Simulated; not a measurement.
The numbers below are computed, except where a source is named.
Task: The lawrencium ion Lr+, [Rn] 5f14 7s2. Code: a radial shooting solver on a logarithmic mesh with Libxc functionals. Model: non-relativistic Kohn-Sham, r2SCAN, spin-polarised, spherical densities, point nucleus; meta-GGA in the generalised Kohn-Sham scheme. Every spin shell is full or empty, so the densities are truly spherical. Functionals are evaluated on that one density, not self-consistently. Rank these orbital-free kinetic functionals by their error against the exact value of the orbitals, and give that value: Thomas-Fermi, von Weizsacker, TF + vW, LC94, revAPBEK, Thakkar, LKT, PG1, DePristo-Kress.

Result: Exact: 33557.3 hartree. From best to worst, with 100 (|E| - |E exact|)/|E exact| (equal figures are ties): LC94 +0.05, revAPBEK +0.18, DePristo-Kress -0.19, Thakkar -0.83, Thomas-Fermi -4.24, PG1 +11.27, LKT +14.49, TF + vW +28.28, von Weizsacker -67.49.

Cost: the run behind this took 1.2 s of wall time on one thread (processor not recorded).
